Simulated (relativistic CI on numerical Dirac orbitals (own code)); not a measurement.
# Line list: Electric-dipole lines, Cf60+

Method of calculation: Dirac-Coulomb-Breit CI, separate exchange-only KLI orbitals for each configuration, model QED, unscaled Slater integrals (own radial code, finite nucleus).

Configuration list (outside the closed core [Ar] 3d10): 4s²4p⁶4d², 4s²4p⁶4d4f, 4s²4p⁵4d³, 4s²4p⁵4d²4f, 4s4p⁶4d³, 4s4p⁶4d²4f, 4s²4p⁶4f5s, 4s²4p⁶4d5s, 4s²4p⁶4d5p, 4s²4p⁶4d5d, 4s²4p⁵4d²5s, 4s²4p⁶4d5f, 4s²4p⁶4d5g, 4s²4p⁶5s5p, 4s4p⁶4d²5s, 4s²4p⁶4d6s, 4s²4p⁶4d6d, 4s²4p⁶4d6g, 4s²4p⁶4f², 4s²4p⁵4f³, 4s4p⁶4f³, 4p⁶4d⁴, 4p⁵4d⁵, 4p⁵4d⁴4f, 4s²4p⁶4f5p, 4s²4p⁵4f²5p, 4s4p⁶4f²5p, 4s²4p⁶5s², 4s²4p⁵4f5s², 4s4p⁶4f5s², 4s²4p⁶5p², 4s²4p⁵4f5p², 4s4p⁶4f5p², 4p⁶4d³5s, 4p⁵4d⁴5s, 4p⁵4d³4f5s, 4s4p⁶4d5s², 4s4p⁵4d4f5s², 4p⁶4d4f5s². Double excitations out of closed p, d and f shells are left out; levels of such configurations are missing from the list, as are those of other unlisted configurations, and high levels can miss mixing partners. These lack a partner that the ground configuration has and come out too high: 4s²4p⁵4d²5s, 4s4p⁶4d²5s.

```tsv
λ vac (nm)	Lower	Upper	A (s⁻¹)	log gf	S velocity/length
1.7260	4s²4p⁶4d² ³F2 [1]	4s²4p⁵4d³ ³D°1 [174]	1.75e+13	0.37	0.88
1.7301	4s²4p⁶4d² ³F3 [3]	4s²4p⁵4d³ ³D°2 [327]	5.55e+12	0.10	0.85
1.7309	4s²4p⁶4d² ³F3 [3]	4s²4p⁵4d³ ¹G°4 [325]	4.50e+12	0.26	0.87
1.7416	4s²4p⁶4d² ³P2 [4]	4s²4p⁵4d³ ³S°1 [329]	1.57e+13	0.33	0.85
1.7418	4s²4p⁶4d² ³P2 [4]	4s²4p⁵4d³ ¹F°3 [328]	4.51e+12	0.16	0.83
1.7472	4s²4p⁶4d² ³F3 [3]	4s²4p⁵4d³ ³F°3 [321]	5.54e+12	0.25	0.88
1.7479	4s²4p⁶4d² ¹G4 [6]	4s²4p⁵4d³ ¹F°3 [328]	1.21e+13	0.59	0.90
1.7505	4s²4p⁶4d² ³P1 [5]	4s²4p⁵4d³ ³D°2 [327]	1.16e+13	0.43	0.86
1.7515	4s²4p⁶4d² ¹G4 [6]	4s²4p⁵4d³ ¹G°4 [325]	1.69e+13	0.84	0.84
1.7599	4s²4p⁶4d² ³F3 [3]	4s²4p⁵4d³ ³D°2 [318]	1.02e+13	0.37	0.90
1.7600	4s²4p⁶4d² ³P0 [2]	4s²4p⁵4d³ ³D°1 [174]	7.51e+12	0.02	0.81
1.7620	4s²4p⁶4d² ³P2 [4]	4s²4p⁵4d³ ³F°3 [321]	5.13e+12	0.22	0.88
1.7953	4s²4p⁶4d² ³F2 [1]	4s²4p⁵4d³ ³F°2 [148]	1.08e+13	0.42	0.88
1.8178	4s²4p⁶4d² ³F3 [3]	4s²4p⁵4d³ ³H°4 [287]	3.19e+12	0.15	0.86
1.8373	4s²4p⁶4d² ¹G4 [6]	4s²4p⁵4d³ ³I°5 [291]	3.61e+12	0.30	0.86
2.9738	4s²4p⁶4d² ³F2 [1]	4s²4p⁶4d4f ³G°3 [46]	6.17e+12	0.76	0.87
3.0263	4s²4p⁶4d² ³F3 [3]	4s²4p⁶4d4f ³F°3 [83]	2.61e+12	0.40	0.84
3.0318	4s²4p⁶4d² ³F3 [3]	4s²4p⁶4d4f ³G°4 [82]	2.82e+12	0.54	0.88
3.0365	4s²4p⁶4d² ³P0 [2]	4s²4p⁶4d4f ³D°1 [52]	4.18e+12	0.24	0.87
3.0461	4s²4p⁶4d² ³P2 [4]	4s²4p⁶4d4f ³D°2 [85]	3.23e+12	0.35	0.85
3.0477	4s²4p⁶4d² ³P1 [5]	4s²4p⁶4d4f ³P°1 [87]	3.51e+12	0.17	0.86
3.0686	4s²4p⁶4d² ¹G4 [6]	4s²4p⁶4d4f ¹H°5 [84]	1.43e+12	0.35	0.93
3.0709	4s²4p⁶4d² ³P2 [4]	4s²4p⁶4d4f ³F°3 [83]	2.33e+12	0.36	0.86
3.0956	4s²4p⁶4d² ¹G4 [6]	4s²4p⁶4d4f ³G°4 [82]	2.25e+12	0.46	0.79
3.1012	4s²4p⁶4d² ¹G4 [6]	4s²4p⁶4d4f ³G°5 [81]	2.28e+12	0.56	0.91
3.1216	4s²4p⁶4d² ³F2 [1]	4s²4p⁶4d4f ³F°2 [37]	3.40e+12	0.40	0.85
3.1321	4s²4p⁵4d³ ³H°6 [23]	4s²4p⁵4d²4f ³I7 [207]	2.45e+12	0.73	0.91
3.1337	4s²4p⁵4d³ ³F°3 [13]	4s²4p⁵4d²4f ³F4 [124]	1.74e+12	0.36	0.96
3.1413	4s²4p⁵4d³ ¹H°5 [28]	4s²4p⁵4d²4f ³H6 [230]	1.88e+12	0.56	0.88
3.1504	4s²4p⁵4d³ ³D°2 [10]	4s²4p⁵4d²4f ³F3 [117]	2.02e+12	0.32	0.96
3.1573	4s²4p⁵4d³ ³I°7 [49]	4s²4p⁵4d²4f ³K8 [354]	2.45e+12	0.79	0.88
3.1617	4s²4p⁵4d³ ³G°5 [19]	4s²4p⁵4d²4f ³I6 [197]	1.78e+12	0.54	0.92
3.2427	4s²4p⁶4d4f ³G°3 [46]	4s²4p⁶4f² ³H4 [331]	4.23e+12	0.78	0.78
3.2748	4s²4p⁶4d² ³F4 [7]	4s²4p⁵4d³ ³D°3 [99]	2.63e+12	0.47	0.81
3.2820	4s²4p⁶4d² ³F3 [3]	4s²4p⁵4d³ ³D°2 [75]	1.80e+12	0.16	0.82
3.2897	4s²4p⁶4d² ¹G4 [6]	4s²4p⁵4d³ ¹F°3 [77]	2.94e+12	0.52	0.84
3.3180	4s²4p⁶4d² ³F4 [7]	4s²4p⁵4d³ ³F°4 [98]	3.54e+12	0.72	0.77
3.3501	4s²4p⁶4d² ³F2 [1]	4s²4p⁵4d³ ³D°1 [35]	2.39e+12	0.08	0.78
3.3991	4s²4p⁶4d² ¹D2 [8]	4s²4p⁵4d³ ³P°2 [97]	2.57e+12	0.35	0.84
3.4008	4s²4p⁶4d² ³F3 [3]	4s²4p⁵4d³ ³F°3 [68]	9.16e+11	0.05	0.72
3.4015	4s²4p⁶4d² ¹D2 [8]	4s²4p⁵4d³ ³D°3 [96]	1.31e+12	0.20	0.84
3.4017	4s²4p⁶4d² ¹G4 [6]	4s²4p⁵4d³ ³F°4 [74]	1.67e+12	0.42	0.70
3.4230	4s²4p⁶4d² ³P1 [5]	4s²4p⁵4d³ ³D°2 [73]	1.34e+12	0.07	0.75
3.4899	4s²4p⁶4d² ³F4 [7]	4s²4p⁶4d4f ³G°5 [95]	2.10e+12	0.62	0.90
3.5358	4s²4p⁶4d² ³F3 [3]	4s²4p⁵4d³ ³G°4 [61]	5.90e+11	0.00	0.74
```

Terms are leading LS components. Brackets give the number of a level in order of energy, since labels repeat. The list gives strong lines, with weight on those to low levels, among the lowest 400 of 7480 levels, so that lines to higher ones, which can be the strongest, are missing. Levels whose partners in the same complex of configurations lie outside the list can be far off, and so can their lines. Rates are taken at the computed energies, electric ones in the length gauge. A velocity-to-length ratio far from 1 marks an uncertain rate.

At this charge energies of transitions that change n are usually good to better than 1 %, and those within a shell (Δn = 0) to a few per cent.

LS names give the leading component of a level, which can be under half, so a name can repeat, a term be missing and a line seem to break the LS rules.

Time and hardware: the calculation behind this took 15 s of wall time on one thread of Arm Neoverse V2. The host was shared, so the time is rough.
